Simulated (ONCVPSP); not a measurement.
## Pseudopotential generation for promethium: ONCV, LDA (Perdew-Wang 92), scalar-relativistic.

Pm (Z = 61), optimised norm-conserving Vanderbilt (ONCV), made with ONCVPSP 4.0.1 (LDA (Perdew-Wang 92), scalar-relativistic). Core [Kr] 4d10, reference 4f5 5s2 5p6 6s2. Waves: 5s+6s: rc 2.46 bohr, ncon 4, nbas 8, qcut 6.7 1/bohr, 2 projectors; 5p: rc 2.50 bohr, ncon 4, nbas 7, qcut 6.7 1/bohr, 2 projectors, debl 2.1 Ha; d scattering state at 0.02 Ha: rc 2.40 bohr, ncon 3, nbas 7, qcut 3.8 1/bohr, 2 projectors, debl 0.7 Ha; 4f: rc 0.85 bohr, ncon 3, nbas 6, qcut 13.6 1/bohr, 2 projectors, debl 2.3 Ha. Local part: polynomial inside 0.65 bohr (lpopt 5, dvloc0 0 Ha). Core correction: Teter function, fcfact 5.5, rcfact 1.45.

In the d channel the program set the typed energies aside and used 0.050, 0.750 Ha.

Problem. What does a ghost test show?

Solution. Ghosts flagged at negative energy: s at -795.6 eV, p at -339.4 eV; GHOST(+) flagged for d at 12.4 eV, s at 44.6 eV. A true bound ghost makes a file unfit for plane-wave use.

Tests left out (the all-electron energies of this program are off by 10 to 40 meV for near-neutral 4f atoms).

The ONCVPSP run behind this took 5.9 s of wall time on one thread (processor not recorded).
